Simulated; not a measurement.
Values are calculated unless marked as measured or tabulated.
Ba I, 56 electrons, occupied as [Xe] 6s2. Level of theory: non-relativistic Kohn-Sham, exchange-only PBE, spin-polarised, spherical densities, point nucleus; relativity is left out, which matters for an element this heavy (a radial shooting solver on a logarithmic mesh with Libxc functionals).

Normalised radial functions P(r) = r R(r), r in bohr:

r              4d       5s       6s
0.002685   0.0000   0.0538   0.0164
0.003668   0.0001   0.0694   0.0211
0.005011   0.0003   0.0874   0.0266
0.006845   0.0008   0.1065   0.0324
0.009352   0.0019   0.1236   0.0376
0.01278    0.0044   0.1330   0.0405
0.01745    0.0104   0.1256   0.0382
0.02384    0.0236   0.0905   0.0275
0.03257    0.0516   0.0191   0.0058
0.0445     0.1066  -0.0835  -0.0254
0.0608     0.2050  -0.1847  -0.0562
0.08306    0.3574  -0.2173  -0.0660
0.1135     0.5448  -0.1111  -0.0336
0.155      0.6847   0.1229   0.0377
0.2118     0.6253   0.3139   0.0954
0.2893     0.2301   0.2171   0.0647
0.3953    -0.4450  -0.1822  -0.0577
0.54      -1.0636  -0.4806  -0.1445
0.7377    -1.2345  -0.2363  -0.0591
1.008     -0.9182   0.4148   0.1419
1.377     -0.4537   0.8725   0.2348
1.881     -0.1434   0.8033   0.0806
2.57      -0.0261   0.4305  -0.2237
3.511     -0.0024   0.1370  -0.4579
4.796     -0.0001   0.0241  -0.4900
6.552     0.0000   0.0020  -0.3455
8.951     0.0000   0.0001  -0.1664
12.23     0.0000   0.0000  -0.0500
16.71     0.0000   0.0000  -0.0079

4d: eigenvalue -92.182 eV, 1 radial node at r = 0.325 bohr, <r> = 0.796 bohr, 90 % of the charge inside 1.20 bohr. 5s: eigenvalue -30.362 eV, 4 radial nodes at r = 0.0347, 0.133, 0.348, 0.833 bohr, <r> = 1.71 bohr, 90 % of the charge inside 2.46 bohr. 6s: eigenvalue -2.565 eV, 5 radial nodes at r = 0.0347, 0.133, 0.346, 0.813, 2.06 bohr, <r> = 5.09 bohr, 90 % of the charge inside 7.57 bohr.

Time and hardware: the calculation behind this needed 0.4 s (wall time) on one thread (processor not recorded).
